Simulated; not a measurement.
```yaml
crystal:
  periodic: [false, false, false]
  atoms:
    - {symbol: B, position_ang: [-0.643339, 0.791617, -0.254955]}
    - {symbol: C, position_ang: [0.132332, 0.331689, 0.109830]}
    - {symbol: C, position_ang: [0.098271, -0.601128, 0.545943]}
    - {symbol: C, position_ang: [0.486494, -0.470152, -0.366611]}
    - {symbol: H, position_ang: [-1.306382, 0.270539, -0.523178]}
    - {symbol: H, position_ang: [-0.796667, 1.379647, -0.213409]}
    - {symbol: H, position_ang: [0.672109, 0.719082, 0.450880]}
    - {symbol: H, position_ang: [-0.562679, -0.939799, 0.489277]}
    - {symbol: H, position_ang: [0.472141, -0.613823, 1.154905]}
    - {symbol: H, position_ang: [1.324190, -0.423378, -0.402760]}
    - {symbol: H, position_ang: [0.211104, -0.716398, -0.988228]}
basis:
  gaussian: {orbitals: def2-SVPD}
hamiltonian: {xc: {name: PBE0-DH}}
```

```sh
$ dft run in.yaml --threads 2 --pin off --events-out ev --progress --plain --max-ram 4352MiB
```

It prints (some lines left out):

```
Functional definition: PBE0-DH
1358 factors; integrals over basis functions are off by at most 1.3e-4 eV
mean field evaluation 1: about -3790.8563 eV, gradient 1.1e2 eV
mean field evaluation 2: about -3790.8514 eV, gradient 1.1e2 eV
mean field evaluation 4: about -3812.3570 eV, gradient 6.4e0 eV
mean field evaluation 8: about -3812.4396 eV, gradient 8.3e-2 eV
mean field evaluation 16: about -3812.4396 eV, gradient 1.6e-6 eV
mean field -3812.43964647 eV, -140.1045728433 hartree, gradient 1.6e-6 eV, S^2 0.000000; 0 other end points of the search recorded, 0 dependent functions left out
4 core orbitals not correlated: weight in the atoms' cores, before any rotation towards them, 0.999 or more for the frozen orbitals, at most 0.000 for the correlated occupied ones
reference -3812.43967954 eV, -140.1045740587 hartree; 11, 11 occupied and 121, 121 virtual orbitals, 1358 factors
second order -16.89593589 eV of doubles, -0.00000000 eV of singles
Total energy: -3814.55167153 eV, -140.1821883327 hartree
```

In this input the geometry is squeezed to about two thirds of its size. The calculation finished and met its thresholds. The result belongs to that input, not to the molecule as meant.
